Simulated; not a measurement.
`C=N[SiH2]Cl` and `C=N[SiH]([SiH3])Cl` differ in one atom or group.

PBE0-D4/def2-TZVP geometries, multiplicity 1. Each molecule was computed in one conformer, which needn't be the lowest.

```json
{"property": "size of the dipole moment (B3LYP/def2-TZVPP) / D", "`C=N[SiH2]Cl`": "1.16"}
{"property": "HOMO–LUMO gap (B3LYP/def2-TZVPP) / eV", "`C=N[SiH2]Cl`": "5.84"}
{"property": "HOMO–LUMO gap (ωB97M-V/def2-TZVPP) / eV", "`C=N[SiH2]Cl`": "10.88"}
{"property": "LUMO energy (PBE0/def2-TZVPP) / eV", "`C=N[SiH2]Cl`": "-1.27"}
{"property": "LUMO energy (PBE/def2-TZVPP) / eV", "`C=N[SiH2]Cl`": "-2.40"}
{"property": "HOMO energy (B3LYP/def2-TZVPP) / eV", "`C=N[SiH2]Cl`": "-7.36"}
```

Question: What does the change do to each property? (Estimate.)

Answer: The calculation gave: 
```json
{"property": "size of the dipole moment (B3LYP/def2-TZVPP) / D", "`C=N[SiH]([SiH3])Cl`": "1.08", "shift": "-0.08"}
{"property": "HOMO–LUMO gap (B3LYP/def2-TZVPP) / eV", "`C=N[SiH]([SiH3])Cl`": "5.78", "shift": "-0.06"}
{"property": "HOMO–LUMO gap (ωB97M-V/def2-TZVPP) / eV", "`C=N[SiH]([SiH3])Cl`": "10.72", "shift": "-0.16"}
{"property": "LUMO energy (PBE0/def2-TZVPP) / eV", "`C=N[SiH]([SiH3])Cl`": "-1.31", "shift": "-0.04"}
{"property": "LUMO energy (PBE/def2-TZVPP) / eV", "`C=N[SiH]([SiH3])Cl`": "-2.39", "shift": "0.01"}
{"property": "HOMO energy (B3LYP/def2-TZVPP) / eV", "`C=N[SiH]([SiH3])Cl`": "-7.32", "shift": "0.04"}
```

Dipoles are sizes alone; their direction can turn.

B3LYP here is the variant with VWN-RPA as its local correlation; programs differ in this.

Positive LUMOs are unbound, so they and the gaps depend on the basis.

Wall-clock times of runs on species here (8 to 11 atoms): PBE0-D4/def2-TZVPP single point (2 runs), 3.5 to 3.9 s each on 2 to 4 threads; B97M-V/def2-TZVPP single point, 12 s on 2 threads; wB97M-V/def2-TZVPP single point (2 runs), 14 s each on 2 to 4 threads; PBE0-D4/def2-TZVP relaxation (2 runs), 37 to 38 s each on 2 to 4 threads; PBE0-D4/def2-TZVP vibrational analysis, 2 min on 2 threads. The processor was Arm Neoverse V1. The hosts were shared, so the times are rough. The program was a development build.
